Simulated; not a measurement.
Reactions of C$_{2}$H$_{8}$OSn (`CC[O][SnH3]`).

Gas-phase electronic energies from the program, PBE0-D4/def2-TZVP geometries. CCSD(T)/CBS is the MP2 limit (def2-TZVPP, def2-QZVPP) plus CCSD(T) − MP2 in def2-TZVPP, frozen cores. This one scheme is used for every species. Double bonds are as drawn, so ΔE can hold a change between cis and trans. DFT in def2-TZVPP. Elements past krypton have def2 core potentials. For Sn outer-core shells are correlated without core-valence functions, which leaves a few kJ/mol of doubt a bond. One conformer a species, not always the lowest.

| reaction | PBE-D4 (eV) | B2PLYP (eV) | ωB97X-V (eV) |
| --- | --- | --- | --- |
| `CC[O][SnH3]` + `C[SiH2]N` → `C[SiH2][NH][SnH3]` + `CCO` | 0.13 | 0.16 | 0.12 |
| `CC[O][SnH3]` + `N=CO` → `C/N=C/O` + `C[O][SnH3]` | 0.36 | 0.37 | 0.38 |
| `CC[O][SnH3]` + `O[SiH3]` → `CO[SiH3]` + `C[O][SnH3]` | 0.67 | 0.68 | 0.66 |
| `CC[O][SnH3]` + `CSS` → `CS[S][SnH3]` + `CCO` | -0.54 | -0.44 | -0.44 |
| `CC[O][SnH3]` + `NCN` → `CCNCN` + `[OH][SnH3]` | -0.16 | -0.14 | -0.16 |
| `CC[O][SnH3]` + `FBF` → `F[B](F)[SnH3]` + `CCO` | 0.20 | 0.35 | 0.30 |
| `CC[O][SnH3]` + NH₃ → `[NH2][SnH3]` + `CCO` | 0.27 | 0.28 | 0.28 |
| `CC[O][SnH3]` + `C=[CH][AlH2]` → `[AlH2]/[CH]=[CH]/[SnH3]` + `CCO` | 0.33 | 0.41 | 0.41 |
| `CC[O][SnH3]` + H₂S → `SC[O][SnH3]` + CH₄ | -0.21 | -0.10 | -0.10 |
| `CC[O][SnH3]` + `[AlH2][SiH3]` → `[SiH3][AlH][SnH3]` + `CCO` | -0.48 | -0.33 | -0.31 |

**Question.** Give the CCSD(T)/CBS values in the same order. (Best estimate.)

**Answer.** Computed: 0.10, 0.42, 0.74, -0.49, -0.17, 0.35, 0.31, 0.39, -0.10, -0.35 eV.

Largest T1 diagnostic: 0.014, for `F[B](F)[SnH3]`.

Wall times of runs on species here (3 to 15 atoms): PBE-D4/def2-TZVPP single point (25 runs), 0.2 to 3.9 s each; wB97X-V/def2-TZVPP single point (25 runs), 0.45 to 13 s each; MP2/def2-QZVPP single point (18 runs), 4.3 to 33 s each; PBE0-D4/def2-TZVP vibrational analysis (21 runs), 1.7 s to 2.9 min each. They ran on 2 to 4 threads of various AMD EPYC, Arm Neoverse and Intel Xeon processors (where recorded). Some hosts were shared with other jobs. The program was a development build.
